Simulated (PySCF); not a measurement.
Isomers of C8H11P, mass 138.060 u with the commonest isotopes. Method: PBE0-D3(BJ)/def2-SVP geometry optimisation, gas phase in PySCF. One conformer each, none proved a minimum here; rigid rotors.

Task: Order these by rotational constant A, smallest first.
A. `[CH2:1]=[CH:2][c:3]1[cH:4][pH:5][c:6]([CH3:7])[c:8]1[CH3:9]` with C1–C2–C3–C4 -28°
B. `[CH:1]#[C:2][CH2:3][P:4]1[CH2:5][CH2:6][CH:7]=[C:8]1[CH3:9]` with C2–C3–P4–C5 -165°, C3–P4–C5–C6 82°, P4–C5–C6–C7 20°, C5–C6–C7–C8 -15°, C3–P4–C8–C7 -90°
C. `[CH3:1][CH:2]([CH3:3])[c:4]1[cH:5][cH:6][cH:7][cH:8][p:9]1` with C1–C2–C4–C5 -122°
D. `[CH2:1]=[CH:2][P:3]1[CH:4]=[CH:5][CH:6]([CH3:7])[CH:8]=[CH:9]1` with C1–C2–P3–C4 129°, C2–P3–C4–C5 120°, C4–C5–C6–C7 110°, C5–C6–C8–C9 16°, C2–P3–C9–C8 -120°

Result: B (2119 MHz), A (2165 MHz), C (2581 MHz), D (3500 MHz).

Task: Order these by radius of gyration √(Σ m r²/M), smallest first.
A. `[CH:1]#[C:2][CH2:3][P:4]1[CH2:5][CH2:6][CH:7]=[C:8]1[CH3:9]` with C2–C3–P4–C5 -165°, C3–P4–C5–C6 82°, P4–C5–C6–C7 20°, C5–C6–C7–C8 -15°, C3–P4–C8–C7 -90°
B. `[CH2:1]=[CH:2][P:3]1[CH:4]=[CH:5][CH:6]([CH3:7])[CH:8]=[CH:9]1` with C1–C2–P3–C4 129°, C2–P3–C4–C5 120°, C4–C5–C6–C7 110°, C5–C6–C8–C9 16°, C2–P3–C9–C8 -120°
C. `[CH2:1]=[CH:2][c:3]1[cH:4][pH:5][c:6]([CH3:7])[c:8]1[CH3:9]` with C1–C2–C3–C4 -28°

Result: A (2.153 Å), C (2.223 Å), B (2.262 Å).

Task: Order these by dipole moment, largest first.
A. `[CH3:1][CH:2]([CH3:3])[c:4]1[cH:5][cH:6][cH:7][cH:8][p:9]1` with C1–C2–C4–C5 -122°
B. `[CH2:1]=[CH:2][c:3]1[cH:4][pH:5][c:6]([CH3:7])[c:8]1[CH3:9]` with C1–C2–C3–C4 -28°
C. `[CH:1]#[C:2][CH2:3][P:4]1[CH2:5][CH2:6][CH:7]=[C:8]1[CH3:9]` with C2–C3–P4–C5 -165°, C3–P4–C5–C6 82°, P4–C5–C6–C7 20°, C5–C6–C7–C8 -15°, C3–P4–C8–C7 -90°

Result: C (1.65 D), A (1.45 D), B (1.21 D).

```csv
SMILES,point group,Ia (u·Å²),Ib (u·Å²),Ic (u·Å²),κ,μa (D),μb (D),μc (D)
C#CCP1CCC=C1C,C1,238.48,460.20,580.75,-0.63,1.16,0.03,1.18
CC(C)c1ccccp1,near Cs,195.82,498.52,586.09,-0.82,0.31,1.41,0.04
C=Cc1c[pH]c(C)c1C,C1,233.46,456.84,674.40,-0.50,0.02,1.09,0.53
C=CP1C=CC(C)C=C1,Cs,144.40,600.66,667.86,-0.94,0.59,0.01,1.13
```

Run times: 4 timed runs behind this (PBE0-D3(BJ)/def2-SVP geometry optimisation; inputs of 20 atoms) needed 1.7 to 5.5 min of wall time each, on one thread of Arm Neoverse V1 or Arm Neoverse V2 (where recorded). Some hosts were shared with other jobs.
